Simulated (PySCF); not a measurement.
# A small calculation by hand: oscillator strength and radiative lifetime

Al(F)2(OH)(AsH3) (AlAsF2H4O), SMILES [AsH3].[OH][Al]([F])[F] (of its parts, which are bonded in the computed structure), neutral, multiplicity 1.

Geometry optimised at ωB97X-D3(BJ)/def2-SVP. The geometry has at least one imaginary mode, so it is a saddle point at that level. The structure was generated by enumeration; whether it is a known compound was not checked. Other conformers were not sampled.

TDA-M06-2X/def2-SVPD (PySCF 2.14.0) puts the first singlet state with f over 0.02 at 7.96 eV (vertical), with the transition dipole (0.626, 0.024, 0.071) in atomic units.

**Question.** Find the oscillator strength, the wavelength and the radiative lifetime that this transition would have in vacuum if emission retraced absorption.

**Answer.** 
|μ|² = 0.3975 au, so |μ| = 1.60 D. ΔE = 7.96/27.211 = 0.2925 hartree. f = (2/3) ΔE |μ|² = 0.078 (the program prints 0.078).
λ = 1239.84/7.96 = 156 nm; ν = 64202 cm⁻¹.
Einstein's coefficient A = 0.6670 ν² f s⁻¹ (ν in cm⁻¹) = 2.1e8 s⁻¹, so τ = 1/A = 4.7 ns. This state is S2; the lower singlet has f = 0.015. The figure is the radiative limit of this one transition; relaxation, internal conversion, crossing to triplets and a medium change what is measured.
